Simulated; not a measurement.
No4+, configuration [Xe] 4f14 5d10 5f12 6p6 6f2 (not the ground configuration).

Method: Dirac Kohn-Sham, Wu-Cohen GGA, spin-unpolarised, spherical densities, point nucleus; open shells are shared between the two j in proportion to 2j + 1; computed with a radial shooting solver on a logarithmic mesh with Libxc functionals.

Energy parts (eV):
part                       energy
total                 -1001355.68
kinetic                1320125.45
electron-nucleus      -2666877.78
Hartree                 361155.60
exchange-correlation    -15758.95

Orbitals (lengths in bohr, moments of r in powers of bohr):
\begin{tabular}{lrrrr}
orbital & occ. & eigenvalue (eV) & <r> & small-component weight \\ \hline
1s1/2 & 2 & -150058.5 & 0.01157 & 1.64e-01 \\
2s1/2 & 2 & -29243.67 & 0.04771 & 3.95e-02 \\
2p1/2 & 2 & -28271.18 & 0.03802 & 3.96e-02 \\
2p3/2 & 4 & -21770.87 & 0.04974 & 3.18e-02 \\
3s1/2 & 2 & -7661.494 & 0.1251 & 1.37e-02 \\
3p1/2 & 2 & -7223.541 & 0.1168 & 1.37e-02 \\
3p3/2 & 4 & -5685.388 & 0.1377 & 1.14e-02 \\
3d3/2 & 4 & -5029.413 & 0.1180 & 1.13e-02 \\
3d5/2 & 6 & -4739.425 & 0.1240 & 1.07e-02 \\
4s1/2 & 2 & -2111.160 & 0.2696 & 5.18e-03 \\
4p1/2 & 2 & -1908.853 & 0.2665 & 5.07e-03 \\
4p3/2 & 4 & -1487.516 & 0.3060 & 4.18e-03 \\
4d3/2 & 4 & -1178.079 & 0.2992 & 3.96e-03 \\
4d5/2 & 6 & -1104.392 & 0.3103 & 3.76e-03 \\
4f5/2 & 6 & -696.5731 & 0.2921 & 3.42e-03 \\
4f7/2 & 8 & -675.8618 & 0.2974 & 3.34e-03 \\
5s1/2 & 2 & -540.3650 & 0.5450 & 1.83e-03 \\
5p1/2 & 2 & -456.2055 & 0.5604 & 1.72e-03 \\
5p3/2 & 4 & -344.8440 & 0.6424 & 1.38e-03 \\
5d3/2 & 4 & -223.9723 & 0.6968 & 1.16e-03 \\
5d5/2 & 6 & -207.5431 & 0.7237 & 1.08e-03 \\
6p1/2 & 2 & -99.3490 & 1.258 & 4.10e-04 \\
6p3/2 & 4 & -78.5202 & 1.463 & 3.06e-04 \\
5f5/2 & 5.14286 & -72.2434 & 0.9324 & 6.62e-04 \\
5f7/2 & 6.85714 & -69.5166 & 0.9541 & 6.35e-04 \\
6f5/2 & 0.857143 & -20.5814 & 3.266 & 6.45e-05 \\
6f7/2 & 1.14286 & -20.3944 & 3.305 & 6.38e-05 \\
\end{tabular}

The highest occupied level is 6f7/2 at -20.394 eV. Summed over all electrons, <r^2> = 62.54 bohr^2, which gives a Langevin (diamagnetic) susceptibility term of -49.5 x 10^-6 cm^3/mol. The density falls to 0.001 e/bohr^3 at r = 4.67 bohr.

Timing: the calculation behind this took 0.25 s of wall time on one thread (processor not recorded).
